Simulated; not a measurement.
Correlation energies from several functionals, in hartree. Species: Pb2+ [Hg]; Sb3+ [Kr] 4d10 5s2; Cd2+ [Kr] 4d10; Sg6+ [Rn] 5f14. All-electron calculation, non-relativistic Kohn-Sham, PBE, spin-polarised, spherical densities, point nucleus. Program: a radial shooting solver on a logarithmic mesh with Libxc functionals. Every spin shell is full or empty, so the densities are truly spherical. Functionals are evaluated on that one density, not self-consistently.

| functional | Pb2+ | Sb3+ | Cd2+ | Sg6+ |
|---|---|---|---|---|
| PW92 | -8.4609 | -4.7277 | -4.4725 | -11.164 |
| VWN5 | -8.4953 | -4.7484 | -4.4923 | -11.207 |
| Wigner | -4.3463 | -2.5873 | -2.4778 | -5.4806 |
| Chachiyo | -8.3701 | -4.6675 | -4.4135 | -11.058 |
| PBE | -4.9801 | -2.6226 | -2.4916 | -6.7138 |
| LYP | -4.3966 | -2.4954 | -2.3670 | -5.6837 |
| P86 | -5.5935 | -2.9733 | -2.8154 | -7.5095 |
| AM05 | -7.9778 | -4.4068 | -4.1667 | -10.589 |
| OP (B88) | -4.3140 | -2.4266 | -2.3095 | -5.6262 |
| SCAN | -5.0103 | -2.6183 | -2.4750 | -6.7648 |
| r2SCAN | -5.0262 | -2.6337 | -2.4882 | -6.7614 |
| B95 | -6.1951 | -3.2237 | -3.0327 | -8.4618 |

Time and hardware: 4 timed runs behind this took 0.18 to 0.3 s of wall time each, on one thread (processor not recorded).
